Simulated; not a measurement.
All-electron atom: Po3+ in [Hg] 6p1. Calculated with a radial shooting solver on a logarithmic mesh with Libxc functionals: scalar-relativistic Kohn-Sham, PBE, spin-unpolarised, spherical densities, finite nucleus; Fermi nuclear charge, rms radius 5.5628 fm.

Unscreened Slater integrals over Kohn-Sham orbitals (cm^-1). Empty in this configuration: 7s.

integral    value
F0(6p,6p)   83534
F2(6p,6p)   45978
F0(6p,6s)   91105
G1(6p,6s)   57317
F0(6p,5d)  101630
F2(6p,5d)   33860
G1(6p,5d)   12401
G3(6p,5d)   10972
F0(6p,5p)  104510
F2(6p,5p)   26889
G0(6p,5p)  4705.3
G2(6p,5p)  6429.8
F0(6p,7s)   57068
G1(6p,7s)  7426.7
F0(6s,6s)  102440
F0(6s,5d)  120400
G2(6s,5d)   24465
F0(6s,5p)  125130
G1(6s,5p)   10303
F0(6s,7s)   59095
G0(6s,7s)  3555.3
F0(5d,5d)  170180
F2(5d,5d)   89650
F4(5d,5d)   60245
F0(5d,5p)  188050
F2(5d,5p)   96222
G1(5d,5p)  118090
G3(5d,5p)   73814
F0(5d,7s)   62655
G2(5d,7s)  3626.7
F0(5p,5p)  214330
F2(5p,5p)  115770
F0(5p,7s)   63722
G1(5p,7s)  2048.4
F0(7s,7s)   48212

Derived for the open shells (J is the average intra-shell exchange parameter used in DFT+U). 6p: J = F2/5 = 9196 cm^-1.

Run time: the calculation behind this needed 0.21 s (wall time) on one thread (processor not recorded).
